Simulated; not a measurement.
These are frozen-core CCSD(T)/cc-pVTZ // TPSSh-D3(BJ)/def2-TZVP in values and carry that method's errors.

Input:
```yaml
crystal:
  periodic: [false, false, false]
  atoms:
    - { symbol: Al, position_ang: [-0.159761, 0.017391, 0.11722] }
    - { symbol: Cl, position_ang: [1.913248, -0.223652, 0.381804] }
    - { symbol: H, position_ang: [-0.698251, 1.475528, -0.120448] }
    - { symbol: H, position_ang: [-1.055413, -1.273881, 0.171441] }
basis:
  gaussian: { orbitals: cc-pVTZ }
correlation:
  method: ccsd_t
```

Output:

```
WARN dft: RAYON_NUM_THREADS=2 ignored (pool sized by the plan → 2); use --threads N
Functional definition: HF
567 factors; integrals over basis functions are off by at most 1.2e-3 eV
mean field evaluation 1: about -19119.9662 eV, gradient 1.3e1 eV
mean field evaluation 2: about -19119.9729 eV, gradient 1.3e1 eV
mean field evaluation 4: about -19120.6998 eV, gradient 1.3e0 eV
mean field evaluation 8: about -19120.7075 eV, gradient 6.4e-4 eV
mean field -19120.70750515 eV, -702.6730403333 hartree, gradient 9.0e-6 eV, S^2 0.000000; 0 other end points of the search recorded, 0 dependent functions left out
10 core orbitals not correlated
reference -19120.70750515 eV, -702.6730403333 hartree; 6, 6 occupied and 80, 80 virtual orbitals, 567 factors
second order -7.34534252 eV of doubles, -0.00000000 eV of singles
cycle   1  -7.95995757 eV  change   -6.1e-1 eV  update   5.7e-2
cycle   2  -8.18815286 eV  change   -2.3e-1 eV  update   1.8e-2
cycle   3  -8.20700789 eV  change   -1.9e-2 eV  update   6.3e-3
cycle   4  -8.20365436 eV  change    3.4e-3 eV  update   2.0e-3
cycle   5  -8.20341257 eV  change    2.4e-4 eV  update   6.8e-4
cycle   6  -8.20342888 eV  change   -1.6e-5 eV  update   2.1e-4
cycle   7  -8.20342736 eV  change    1.5e-6 eV  update   6.3e-5
cycle   8  -8.20344312 eV  change   -1.6e-5 eV  update   2.1e-5
cycle   9  -8.20344187 eV  change    1.3e-6 eV  update   6.2e-6
perturbative correction -0.27787603 eV, -0.0102117556 hartree
Total energy: -19129.18882305 eV, -702.9847230171 hartree
```

Cost: very roughly 4 core-seconds.
